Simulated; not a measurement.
Results of a calculation; reference values are marked as such.
Question: Neutral roentgenium, 111 electrons, occupied as [Rn] 5f14 6d8 7s1 6f2 (a chosen configuration; the ground configuration is not known). Level of theory: Dirac Kohn-Sham, LDA (Slater exchange, Perdew-Wang correlation), spin-unpolarised, spherical densities, finite nucleus; open shells fill j = l - 1/2 first; Fermi nuclear charge, rms radius 6.05 fm (estimated from 0.836 A^(1/3) + 0.57 fm) (a radial shooting solver on a logarithmic mesh with Libxc functionals). Some entries of the table are withheld. Estimate them.

orbital,occ.,eigenvalue (Ry),r(max) (bohr),<r^2> (bohr^2)
1s1/2,2,-13714.56,0.005418,0.0001458
2s1/2,2,(1),0.03528,0.002073
2p1/2,2,-2704.449,0.02312,0.001337
2p3/2,4,-1948.330,0.03496,0.002485
3s1/2,2,-741.5315,0.1015,0.01368
3p1/2,2,-706.8128,0.09226,0.01194
3p3/2,4,-524.4785,0.1152,0.01791
3d3/2,4,(2),0.08711,0.01311
3d5/2,6,(3),0.09276,0.01463
4s1/2,2,-210.8703,0.2247,0.06162
4p1/2,2,-193.8298,0.2188,0.05973
4p3/2,4,-142.0912,0.2610,0.08395
4d3/2,4,-115.3232,0.2470,0.07978
4d5/2,6,-106.8792,0.2579,0.08670
4f5/2,6,-71.69557,0.2109,0.07450
4f7/2,8,-69.22105,0.2155,0.07754
5s1/2,2,-54.63812,0.4481,0.2390
5p1/2,2,-47.03640,0.4521,0.2480
5p3/2,4,-32.28258,0.5320,0.3462
5d3/2,4,-21.15735,0.5507,0.3930
5d5/2,6,-19.05841,0.5735,0.4284
6s1/2,2,-10.39182,0.8940,1.012
6p1/2,2,-7.69761,0.9400,1.163
5f5/2,6,-6.02073,0.6214,0.6091
5f7/2,8,-5.59121,0.6342,0.6398
6p3/2,4,-4.71913,1.137,1.765
6d3/2,4,-1.69150,1.373,3.080
7s1/2,1,-1.52395,2.051,5.928
6d5/2,4,-1.45677,1.457,3.527
7p1/2,0,-0.94002,2.360,8.301
7p3/2,0,-0.61312,2.969,13.31
7d3/2,0,-0.17880,5.122,43.10
7d5/2,0,-0.16628,5.489,48.05
6f5/2,2,-0.04437,9.016,121.6
6f7/2,0,-0.04420,9.042,122.3

Answer: 
(1) 2s1/2 eigenvalue (Ry): -2774.275
(2) 3d3/2 eigenvalue (Ry): -469.2067
(3) 3d5/2 eigenvalue (Ry): -437.6487

Cost: the run behind this needed 0.31 s of wall time on one thread (processor not recorded).
